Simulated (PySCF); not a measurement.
# Nuclear quadrupole coupling in `C[CH](C)[GeH]1[CH2]C[CH2]1`

Compound: C6H14Ge.
Geometry (PBE0-D3(BJ)/def2-SVP, Å), atoms numbered from 1 in this order:
```xyz
21
C6H14Ge angstrom
C     -2.6955    1.0757   -0.0970
C     -2.0404   -0.2778   -0.3552
C     -2.0661   -1.1727    0.8783
Ge    -0.1998   -0.0311   -1.0168
C      1.0840   -1.5405   -1.0168
C      2.1133   -0.5974   -0.3462
C      1.2172    0.5130    0.2568
H     -2.7185    1.7047   -1.0008
H     -2.1584    1.6388    0.6846
H     -3.7366    0.9540    0.2486
H     -2.5826   -0.7835   -1.1744
H     -1.4967   -0.7270    1.7111
H     -1.6369   -2.1671    0.6797
H     -3.0985   -1.3236    1.2374
H     -0.2133    0.7901   -2.3289
H      0.7431   -2.3324   -0.3309
H      1.3989   -2.0106   -1.9588
H      2.7686   -0.1611   -1.1177
H      2.7769   -1.0932    0.3839
H      1.6297    1.5313    0.2370
H      0.9136    0.2824    1.2906
```

Field gradients from the PBE0/pcSseg-1 density (PySCF, non-relativistic), principal values in atomic units, ordered |Vxx| ≤ |Vyy| ≤ |Vzz|:

```csv
atom,Vxx,Vyy,Vzz
Ge4,-0.0880,-0.4723,0.5603
```

Find the asymmetry η = (Vxx − Vyy)/Vzz and the couplings χ = eQV/h (234.96 MHz × Q in barn × V in au), with Q(73Ge) = −0.196 b.

| atom | environment | nucleus | η | χzz (MHz) | χxx (MHz) | χyy (MHz) |
| --- | --- | --- | --- | --- | --- | --- |
| Ge4 | germanium bonded to 3 C and H | 73Ge | 0.69 | -25.80 | 4.05 | 21.75 |

The tensor is traceless: Vxx + Vyy + Vzz = 0.

What is Vzz at Ge4 in SI units (1 au = 9.71736 × 10²¹ V/m²)?

0.5603 au = 5.445 × 10²¹ V/m².

What couplings would deuterons (Q(2H) = 0.00286 b) have in place of the hydrogens, at this geometry?

| atom | bonded to | bond length (Å) | Vzz (au) | η | χzz (kHz) |
| --- | --- | --- | --- | --- | --- |
| H8 | C1 | 1.101 | 0.2907 | 0.02 | 195 |
| H9 | C1 | 1.103 | 0.2873 | 0.02 | 193 |
| H10 | C1 | 1.104 | 0.2879 | 0.02 | 193 |
| H11 | C2 | 1.105 | 0.2845 | 0.03 | 191 |
| H12 | C3 | 1.103 | 0.2880 | 0.02 | 194 |
| H13 | C3 | 1.101 | 0.2918 | 0.02 | 196 |
| H14 | C3 | 1.103 | 0.2884 | 0.02 | 194 |
| H15 | Ge4 | 1.548 | 0.1310 | 0.01 | 88 |
| H16 | C5 | 1.102 | 0.2961 | 0.05 | 199 |
| H17 | C5 | 1.099 | 0.3023 | 0.05 | 203 |
| H18 | C6 | 1.102 | 0.2873 | 0.00 | 193 |
| H19 | C6 | 1.104 | 0.2870 | 0.01 | 193 |
| H20 | C7 | 1.099 | 0.3025 | 0.05 | 203 |
| H21 | C7 | 1.102 | 0.2962 | 0.05 | 199 |

The structure is a single PBE0-D3(BJ)/def2-SVP conformer in the gas phase; no vibrational or solvent corrections. The calculation is non-relativistic, for germanium too. With a basis this small, the couplings can be 20 % off.

The PBE0/pcSseg-1 NMR shielding run behind this (21 atoms in its input) took 54 s of wall time on one thread (processor not recorded).
